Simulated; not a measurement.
The structure below was handed to an optimiser as a first guess. Be3O3, start arrangement: planar ring, atoms in the order Be-O-Be-O-Be-O.

```xyz
6

Be     1.6745     0.0000     0.0000
O      0.8373     1.4502     0.0000
Be    -0.8373     1.4502     0.0000
O     -1.6745     0.0000     0.0000
Be    -0.8373    -1.4502     0.0000
O      0.8373    -1.4502     0.0000
```
Charge 0, spin multiplicity 1.

Problem. Where does a relaxation with PBE0-D3(BJ)/def2-TZVP, restricted take it?

Solution. After 7 energy evaluations the energy has fallen by 112.5 kcal/mol and the ring has contracted, the Be atoms moving inward more than the O atoms. It is still a planar alternating six-membered ring with its six Be–O bonds. Against the start: three cross-ring contacts now fall within the distance cutoff, which does not by itself show Be–Be bonding: Be1–Be3 (2.90 → 2.18 Å), Be1–Be5 (2.90 → 2.18 Å), Be3–Be5 (2.90 → 2.18 Å). The end point (D3h): minimum.

Final geometry:
```xyz
6

Be     1.2585     0.0000     0.0000
O      0.7946     1.3763     0.0000
Be    -0.6292     1.0899     0.0000
O     -1.5892     0.0000     0.0000
Be    -0.6292    -1.0899     0.0000
O      0.7946    -1.3763     0.0000
```

The multiplicity was held at 1; other spin states were not compared, and one may lie lower. Bonds are judged by distance (1.2 times the sum of covalent radii, 1.32 for bridging hydrogen, 1.5 where pieces are held stiffly; atoms across a flat four-ring of two O, N, S or halogen bridges, and doubly bridged s-block atoms, are not joined).
